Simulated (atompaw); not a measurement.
**Building the PAW (atompaw) potential for silicon (Si) (LDA (PW92), non-relativistic).**

* Element: silicon
* Generator: atompaw 4.2.0.5
* Type: PAW
* Functional: LDA (PW92)
* Relativity: non-relativistic
* Frozen core: [Ne]
* Valence charge: 4
* Reference configuration: 3s2 3p2
* Partial waves: 3s (bound): rc 1.55 bohr; 3s channel at 4.5 Ry: rc 2.40 bohr; 3p (bound): rc 2.40 bohr; 3p channel at 0.8 Ry: rc 2.40 bohr; 3d channel at 0.25 Ry: rc 2.15 bohr; 3d channel at 1.75 Ry: rc 2.40 bohr
* Local potential: troulliermartins scheme with l = 3 at 0 Ry, radius 2.05 bohr
* Core correction: smooth core density matched at 1.80 bohr
* Augmentation charge: sinc compensation charge, radius 1.90 bohr; PAW radius 2.40 bohr; waves and projectors: custom polynom2 7 10 vanderbiltortho

**Question.** Does the generator finish with these settings?

**Answer.** No. atompaw 4.2.0.5 stopped with "atompaw: The overlap operator has at least one negative eigenvalue!": the overlap operator built from these waves and projectors is not positive definite.

Cost: the atompaw run behind this lasted 0.37 s of wall time on one thread (processor not recorded).
